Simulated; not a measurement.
Results of a calculation; reference values are marked as such.
Bi LXVIII, configuration [He] 2s2 2p5 3s2 3p5 (not the ground configuration). Code: a radial shooting solver on a logarithmic mesh with Libxc functionals. Model: Dirac Kohn-Sham, LDA (Slater exchange, Perdew-Wang correlation), spin-unpolarised, spherical densities, point nucleus; open shells fill j = l - 1/2 first.

Radial electron density D(r) = 4 pi r^2 rho(r):

r (bohr),D(r) (e/bohr)
0.001287,19.37
0.001598,25.93
0.001983,34.28
0.002461,44.62
0.003055,56.99
0.003791,71.08
0.004668,85.55
0.005793,100.2
0.00719,112.4
0.008923,119.9
0.01107,121.1
0.01374,115.9
0.01706,107.2
0.02117,100.8
0.02628,102.7
0.03235,113.2
0.04015,125.3
0.04983,124.4
0.06185,102.4
0.07676,70.15
0.09526,51.02
0.1182,53.58
0.1467,58.12
0.1821,44.57
0.2242,21.79
0.2783,5.895
0.3454,0.8104
0.4286,0.04943
0.532,0.001124

D(r) has 3 maxima, at r = 0.0103, 0.0446, 0.142 bohr, and minima at 0.0228, 0.102 bohr, inside which lie 2.18, 9.40 electrons.

The calculation behind this needed 0.06 s (wall time) on one thread (processor not recorded).
